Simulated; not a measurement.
Consider the redistribution: `C[SiH2][O][GeH3]` + `C[SiH](F)[SeH]` → `C[SiH2][O][GeH2][CH3]` + `F[SiH2][SeH]`.

Program: an electronic-structure code. Geometries: PBE0-D4/def2-TZVP. ΔE: electronic, gas phase. CCSD(T)/CBS adds triple-zeta CCSD(T) − MP2 to the extrapolated MP2 energy (def2 sets, frozen cores). DFT in def2-TZVPP. B3LYP here is the variant with VWN-RPA as its local correlation; programs differ in this. For Ge, Se outer-core shells are correlated without core-valence functions, which leaves a few kJ/mol of doubt a bond. Scalar relativity is left out up to krypton. One conformer a species, not always the lowest.

`C[SiH2][O][GeH3]`:

Cartesian coordinates in Å:
```
C -1.667 -1.446 -0.425
Si -0.807 0.188 -0.224
O 0.749 -0.081 0.209
Ge 2.128 0.978 0.561
H -1.182 -2.047 -1.198
H -2.710 -1.295 -0.715
H -1.650 -2.012 0.509
H -1.491 1.009 0.819
H -0.855 0.961 -1.500
H 3.293 0.041 0.896
H 1.764 1.877 1.755
H 2.426 1.826 -0.688
```

`C[SiH](F)[SeH]`:

Cartesian coordinates in Å:
```
C 0.242 -1.134 0.170
Si -0.185 0.463 -0.664
F -1.755 0.442 -0.978
Se 0.365 2.274 0.584
H 1.317 -1.192 0.354
H -0.276 -1.222 1.128
H -0.053 -1.979 -0.458
H 0.518 0.667 -1.953
H -0.174 1.682 1.816
```

`C[SiH2][O][GeH2][CH3]`:

```xyz
15

C     0.067   -0.968   -1.966
Si    1.138    0.453   -1.404
O     0.552    1.157   -0.049
Ge    0.313    0.584    1.619
C    -1.549    0.065    1.801
H    -0.958   -0.638   -2.150
H     0.458   -1.395   -2.894
H     0.043   -1.766   -1.218
H     2.521   -0.055   -1.164
H     1.192    1.499   -2.459
H     0.684    1.769    2.525
H     1.269   -0.605    1.855
H    -1.776   -0.763    1.129
H    -1.761   -0.246    2.826
H    -2.193    0.910    1.550
```

`F[SiH2][SeH]`:

```xyz
6

F     0.210    0.864   -1.571
Si    0.420    0.369   -0.066
Se   -1.493   -0.396    0.857
H     1.445   -0.696   -0.106
H     0.828    1.535    0.747
H    -1.410   -1.676    0.140
```

(1) Is it downhill or uphill in electronic energy at CCSD(T)/CBS, and by how much? (Estimate.)

(2) What do these levels give: PBE-D4, r2SCAN-D4, PBE0-D4, B3LYP-D4, ωB97X-V, PBE0, HF/def2-TZVPP, CCSD/def2-TZVPP, CCSD(T)/def2-TZVPP, MP2/def2-QZVPP, MP2/CBS(def2), CCSD/CBS(def2)? (Best estimate.)

Largest T1 diagnostic among the species: 0.011.

Results:

(1) Computed: Uphill: ΔE = +13.6 kJ/mol.

(2) Computed: PBE-D4 17.3, r2SCAN-D4 18.8, PBE0-D4 17.6, B3LYP-D4 16.3, ωB97X-V 16.5, PBE0 18.4, HF/def2-TZVPP 16.0, CCSD/def2-TZVPP 12.8, CCSD(T)/def2-TZVPP 12.5, MP2/def2-QZVPP 12.9, MP2/CBS(def2) 13.1, CCSD/CBS(def2) 13.9 kJ/mol.

In def2-TZVPP, CCSD(T) changes the Hartree–Fock value by −3.5 kJ/mol (the triples alone add −0.3 kJ/mol) and MP2 changes it by −4.0 kJ/mol.

Wall-clock times of runs on species here (6 to 15 atoms): PBE-D4/def2-TZVPP single point (4 runs), 2.1 to 8 s each on 2 to 4 threads, plus one NVIDIA H100 GPU for one of the runs; r2SCAN-D4/def2-TZVPP single point (4 runs), 3.9 to 11 s each on 2 to 4 threads, plus one NVIDIA H100 GPU for one of the runs; MP2/def2-QZVPP single point (4 runs), 11 to 26 s each on 2 to 4 threads, plus one NVIDIA H100 GPU for one of the runs; PBE0-D4/def2-TZVP vibrational analysis (3 runs), 82 s to 2.5 min each on 2 to 4 threads. They ran on AMD EPYC 7R13 or Arm Neoverse V2 (where recorded). Some hosts and some GPUs were shared, so the times are rough. The program was a development build.
